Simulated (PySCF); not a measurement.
cis-1,3-dimethylcyclohexane, C8H16.
Numbering: `[CH3:1][C@@H:2]1[CH2:3][CH2:4][CH2:5][C@H:6]([CH3:7])[CH2:8]1` (hydrogens: H9, H10, H11 on C1; H12 on C2; H13, H14 on C3; H15, H16 on C4; H17, H18 on C5; H19 on C6; H20, H21, H22 on C7; H23, H24 on C8)

The same species was optimised twice, with GFN2-xTB and with PBE0-D3(BJ)/def2-SVP (PySCF), and the same property calculations (PySCF, gas phase) were run on both structures.

| coordinate | GFN2-xTB | PBE0-D3(BJ)/def2-SVP | change |
| --- | --- | --- | --- |
| C6–C7 (Å) | 1.526 | 1.521 | -0.005 |
| C1–C2 (Å) | 1.526 | 1.521 | -0.005 |
| C3–C4 (Å) | 1.525 | 1.524 | -0.001 |
| C4–C5 (Å) | 1.525 | 1.524 | -0.001 |
| C6–C8 (Å) | 1.529 | 1.528 | -0.001 |
| C2–C8 (Å) | 1.529 | 1.528 | -0.001 |
| C5–C6 (Å) | 1.529 | 1.528 | -0.001 |
| C2–C3 (Å) | 1.529 | 1.528 | -0.001 |
| C2–C8–C6 (°) | 111.8 | 113.3 | +1.5 |
| C4–C5–C6 (°) | 110.8 | 112.1 | +1.3 |
| C2–C3–C4 (°) | 110.8 | 112.1 | +1.3 |
| C1–C2–C8 (°) | 110.7 | 111.7 | +1.0 |
| C3–C4–C5 (°) | 110.5 | 111.4 | +0.9 |
| C7–C6–C8 (°) | 110.7 | 111.7 | +1.0 |
| C5–C6–C7 (°) | 110.9 | 111.9 | +1.0 |
| C1–C2–C3 (°) | 111.0 | 111.9 | +0.9 |

Rotational constants: A = 2968, B = 1620, C = 1138 MHz (GFN2-xTB) against A = 2946, B = 1604, C = 1125 MHz (PBE0-D3(BJ)/def2-SVP). Point groups within 0.08 Å: Cs and Cs.

On the GFN2-xTB structure: HOMO (eV) -8.18 [PBE0/pcSseg-1]; LUMO (eV) 1.54 [PBE0/pcSseg-1]; dipole (D) 0.15 [PBE0/pcSseg-1]; GIAO shielding of C1/C7 (mean) (ppm) 161.4 [PBE0/pcSseg-1]; GIAO shielding of C2/C6 (mean) (ppm) 150.2 [PBE0/pcSseg-1]; GIAO shielding of C3/C5 (mean) (ppm) 148.3 [PBE0/pcSseg-1]; GIAO shielding of C4 (ppm) 156.3 [PBE0/pcSseg-1]; GIAO shielding of C8 (ppm) 139.5 [PBE0/pcSseg-1].

Task: What do these properties become on the PBE0-D3(BJ)/def2-SVP structure?

Result: 
```json
{"property": "HOMO (eV)", "level": "PBE0/pcSseg-1", "on GFN2-xTB": "-8.18", "on PBE0-D3(BJ)/def2-SVP": "-8.26", "change": "-0.08"}
{"property": "LUMO (eV)", "level": "PBE0/pcSseg-1", "on GFN2-xTB": "1.54", "on PBE0-D3(BJ)/def2-SVP": "1.47", "change": "-0.07"}
{"property": "dipole (D)", "level": "PBE0/pcSseg-1", "on GFN2-xTB": "0.15", "on PBE0-D3(BJ)/def2-SVP": "0.15", "change": "0.00"}
{"property": "energy, GFN2-xTB geometry as zero (kcal/mol)", "level": "PBE0/pcSseg-1", "on GFN2-xTB": "0.0", "on PBE0-D3(BJ)/def2-SVP": "-0.9", "change": "-0.9"}
{"property": "GIAO shielding of C1/C7 (mean) (ppm)", "level": "PBE0/pcSseg-1", "on GFN2-xTB": "161.4", "on PBE0-D3(BJ)/def2-SVP": "159.7", "change": "-1.7"}
{"property": "GIAO shielding of C2/C6 (mean) (ppm)", "level": "PBE0/pcSseg-1", "on GFN2-xTB": "150.2", "on PBE0-D3(BJ)/def2-SVP": "150.2", "change": "0.0"}
{"property": "GIAO shielding of C3/C5 (mean) (ppm)", "level": "PBE0/pcSseg-1", "on GFN2-xTB": "148.3", "on PBE0-D3(BJ)/def2-SVP": "147.7", "change": "-0.6"}
{"property": "GIAO shielding of C4 (ppm)", "level": "PBE0/pcSseg-1", "on GFN2-xTB": "156.3", "on PBE0-D3(BJ)/def2-SVP": "155.7", "change": "-0.6"}
{"property": "GIAO shielding of C8 (ppm)", "level": "PBE0/pcSseg-1", "on GFN2-xTB": "139.5", "on PBE0-D3(BJ)/def2-SVP": "138.8", "change": "-0.7"}
```

The heavy atoms differ by 0.015 Å rms after alignment. Among bonds between heavy atoms C1–C2 and C6–C7 change most and about equally (-0.005 Å). Changes are differences of the printed values. Neither structure is proved a minimum here.

Wall times with 24 atoms in the input: PBE0/pcSseg-1 NMR shielding (2 runs), 44 to 76 s each; PBE0-D3(BJ)/def2-SVP geometry optimisation, 84 s. They ran on one thread (processor not recorded). The times give a sense of scale, and aren't a controlled comparison.
